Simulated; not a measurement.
The numbers below are computed, except where a source is named.
Sr III, 36 electrons, occupied as [Ar] 3d10 4p6 4d2 (not the ground configuration).

Level of theory: scalar-relativistic Kohn-Sham, PBE, spin-unpolarised, spherical densities, finite nucleus; Fermi nuclear charge, rms radius 4.224 fm (a radial shooting solver on a logarithmic mesh with Libxc functionals).

Energy parts (eV):
| part | energy |
|---|---|
| total | -86414.711 |
| kinetic | 88614.170 |
| electron-nucleus | -207315.971 |
| Hartree | 35121.391 |
| exchange-correlation | -2834.301 |

Orbitals (lengths in bohr, moments of r in powers of bohr; r(max) is where P^2 peaks; r(90%) holds 90 % of the orbital's charge):
orbital	occ.	eigenvalue (eV)	<r^2>	r(90%)	<r^4>	r(max)
1s	2	-15962.73	0.002067	0.0701	0.00001103	0.02553
2s	2	-2182.565	0.03507	0.267	0.002122	0.1451
2p	6	-1942.145	0.02765	0.245	0.001528	0.1160
3s	2	-358.0994	0.2774	0.729	0.1206	0.4358
3p	6	-280.4492	0.2892	0.756	0.1387	0.4307
3d	10	-152.1972	0.3000	0.804	0.1822	0.3765
4p	6	-42.0741	2.537	2.21	10.16	1.294
4d	2	-16.6706	5.544	3.38	54.94	1.730

The highest occupied level is 4d at -16.671 eV. The density falls to 0.001 e/bohr^3 at r = 3.80 bohr.

The run behind this needed 0.09 s of wall time on one thread (processor not recorded).
